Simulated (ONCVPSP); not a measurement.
# Er (Z = 68): ONCV pseudisation with BLYP, scalar-relativistic reference atom.

Er, optimised norm-conserving Vanderbilt (ONCV), made with ONCVPSP 4.0.1 (BLYP, scalar-relativistic). Core [Kr] 4d10 4f11, reference 5s2 5p6 5d1 6s2. Waves: 5s+6s: rc 2.00 bohr, ncon 4, nbas 8, qcut 5.6 1/bohr, 2 projectors; 5p: rc 1.95 bohr, ncon 5, nbas 8, qcut 6.2 1/bohr, 2 projectors, debl 0.8 Ha; 5d: rc 3.50 bohr, ncon 4, nbas 9, qcut 5.3 1/bohr, 2 projectors, debl 1.5 Ha. Local part: polynomial inside 1.55 bohr (lpopt 3, dvloc0 6 Ha). Core correction: polynomial model core, fcfact 0.2.

In the p channel the program set the typed energies aside and used -1.085, 0.250 Ha.

All-electron outer shells of the reference configuration (BLYP, scalar-relativistic, ld1.x):

```json
{"shell": "5s", "level (eV)": "-55.79", "outermost node (bohr)": "0.60", "outermost maximum (bohr)": "1.10"}
{"shell": "5p", "level (eV)": "-29.52", "outermost node (bohr)": "0.65", "outermost maximum (bohr)": "1.26"}
{"shell": "4f", "level (eV)": "-9.23", "outermost node (bohr)": "–", "outermost maximum (bohr)": "0.51"}
{"shell": "6s", "level (eV)": "-4.28", "outermost node (bohr)": "1.49", "outermost maximum (bohr)": "3.18"}
{"shell": "5d", "level (eV)": "-1.95", "outermost node (bohr)": "0.73", "outermost maximum (bohr)": "1.90"}
```

(1) Estimate the cutoffs (Ha) at which the residual kinetic energy of the hardest occupied pseudo-wave falls to 1 and 0.1 mHa per electron.

(2) What does a ghost test show?

(3) Which valence shell sets the plane-wave cutoff?

## Answers

(1) 16 Ha and 27 Ha.

(2) No bound ghost flagged; no localised positive-energy state flagged.

(3) 5p: 16 Ha for 1 mHa per electron, against 12 Ha for 5s.

Its largest configuration-test error is -30 meV (5s2 5p6 5d1 6s0). 1 of 4 tests not solved or not reliable.

Cost: the ONCVPSP run behind this took 10 s (wall time) on one thread (processor not recorded). Launch command: `oncvpsp.x < Er.dat > Er.out`.
